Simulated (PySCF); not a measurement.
## Computed structure and properties of [Eu(OCH3)2]+

System: [Eu(OCH3)2]+ (singlet in the valence; each metal's 4f electrons, 6 of them, lie in its core potential, out of spins and levels); start: template (C2v). Method: PySCF 2.14.0, RKS PBE0, Eu lcecp-1-SVP with ECP52, O def2-SVP, C def2-SVP, H def2-SVP; non-relativistic Hamiltonian with scalar-relativistic core potentials where named; density fitting; no spin-orbit coupling.

Input of the relaxation:

```python
mol = gto.M(atom='''
Eu     0.00000     0.00000    -0.33076
O      1.90530     0.00000     0.52194
C      3.19230     0.00000     1.09784
H      3.94370     0.00000     0.30824
H      3.31400     0.89000     1.71534
H      3.31400    -0.89000     1.71534
O     -1.90530     0.00000     0.52194
C     -3.19230     0.00000     1.09784
H     -3.94370     0.00000     0.30824
H     -3.31400    -0.89000     1.71534
H     -3.31400     0.89000     1.71534''',
    basis={'Eu': 'lcecp-1-SVP', 'O': 'def2-SVP', 'C': 'def2-SVP', 'H': 'def2-SVP'},
    ecp={'Eu': 'lcecp-1-SVP'},
    charge=1, spin=0)
mf = dft.RKS(mol, xc='PBE0')
mf.grids.atom_grid = (50, 194)  # f atoms: unpruned, at least (60, 302)
mf = mf.density_fit()  # fitting sets: Eu AutoAux, O def2-universal-JKFIT, C def2-universal-JKFIT, H def2-universal-JKFIT
mf.conv_tol = 1e-08; mf.max_cycle = 55
mf.kernel(dm0)  # dm0: converged density of the start geometry
# quasi-Newton relaxation in Cartesian coordinates to a largest gradient under 0.00045 Eh/bohr, steps kept in the point group
```

Run from Python with OMP_NUM_THREADS=2; the lines above give its settings. Where DIIS fails, smearing, a level shift and second-order steps follow.
It took 98 s on 2 threads of Intel(R) Xeon(R) Platinum 8375C CPU @ 2.90GHz (Ice Lake) (shared host), from the converged density of the start.

Course of the relaxation:

```tsv
step	energy above end (eV)	largest force component within the symmetry (eV/Å)
0	0.3579	1.578
1	0.2040	0.362
2	0.1641	0.320
3	0.1435	0.458
4	0.0900	0.370
5	0.0466	0.165
6	0.0342	0.314
7	0.0228	0.219
8	0.0136	0.218
9	0.0061	0.121
10	0.0025	0.162
11	0.0000	0.046
12	0.0000	0.035
13	0.0000	0.009
```

Relaxed geometry (C2v):

```xyz
11

Eu    0.0000    0.0000   -0.9981
O     1.6223    0.0000    0.1493
C     2.5808    0.0000    1.1764
H     3.5953    0.0000    0.7476
H     2.4663    0.8939    1.8096
H     2.4663   -0.8939    1.8096
O    -1.6223    0.0000    0.1493
C    -2.5808    0.0000    1.1764
H    -3.5953    0.0000    0.7476
H    -2.4663   -0.8939    1.8096
H    -2.4663    0.8939    1.8096
```

| contact | Å |
| --- | --- |
| Eu1–O2 (OCH3) | 1.987 |
| Eu1–O7 (OCH3) | 1.987 |

On the finer grid (75, 302):

The HOMO is -11.98 eV. The LUMO is -6.56 eV, the dipole about the centre of mass is 3.20 D and the set of Mulliken populations of Eu1 outside the core potential is s 2.10, p 6.13, d 1.27, f 0.09. The D3(BJ) dispersion energy (not in the energies) is -0.155 eV.

```
atom  Mulliken (e)  Löwdin (e)  spin (e)
 Eu1          1.41        1.14      0.00
  O2         -0.54       -0.26      0.00
  C3          0.12        0.08      0.00
  H4          0.07        0.04      0.00
  H5          0.07        0.04      0.00
  H6          0.07        0.04      0.00
  O7         -0.54       -0.26      0.00
  C8          0.12        0.08      0.00
  H9          0.07        0.04      0.00
 H10          0.07        0.04      0.00
 H11          0.07        0.04      0.00
```

The 4f levels lie in the core potential and are missing. Their spin isn't counted.

On the grid (50, 194), as all that follows. Harmonic modes: 2 unstable but soft, so probably a saddle point, though modes this soft are near the noise (counted below −25 cm⁻¹); lowest -36 cm⁻¹ (negative: unstable), highest 3152 cm⁻¹, zero-point energy 2.256 eV.

Taking off one OCH3 (charge -1, singlet; the rest: singlet) in vacuum, both parts rigid, costs 16.13 eV; the small basis without counterpoise inflates it. Most of it is the attraction of opposite charges; other ways to part are cheaper, and one spin state was tried for the rest.

Rigid scan of OCH3 along the line from its metal:

| distance to O2 (Å) | energy (eV) |
| --- | --- |
| 1.69 | 1.836 |
| 1.79 | 0.700 |
| 1.89 | 0.151 |
| 1.99 | 0.000 |
| 2.09 | 0.113 |
| 2.19 | 0.395 |
| 2.39 | 1.220 |
| 2.69 | 2.616 |
| 3.09 | 4.214 |
| 3.59 | 5.494 |

One start shape was tried, so this needn't be the lowest isomer.

An lcecp potential fixes the number of 4f electrons, so in runs with it no electron can move into or out of that shell.
